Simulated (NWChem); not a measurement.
Molecule: BPH₆; SMILES of its parts B.P

```xyz
8

B      0.0000     0.0000    -1.3637
H      0.7627     0.9071    -1.6541
H      0.4043    -1.1141    -1.6541
H     -1.1670     0.2069    -1.6541
P      0.0000     0.0000     0.5579
H      1.2305    -0.2182     1.2255
H     -0.8042    -0.9566     1.2255
H     -0.4263     1.1748     1.2255
```
Atoms are numbered in this order, from 1.

Results from NWChem. Pople sets run with spherical d functions. Structure relaxed at the PBE0/def2-SVP level. Atomic charges in e: unrestrained fits to the electrostatic potential beside Mulliken populations; buried atoms are poorly determined by the fit.

**Question.** Estimate the computed values for Hartree-Fock/6-31G*. Quantities: ESP B1; Mulliken B1; ESP P5; Mulliken P5; relative RMS misfit of the potential (%).

**Answer.** 
| Property | Value |
|---|---|
| ESP B1 | -0.03 |
| Mulliken B1 | -0.18 |
| ESP P5 | 0.58 |
| Mulliken P5 | 0.39 |
| relative RMS misfit of the potential (%) | 18 |
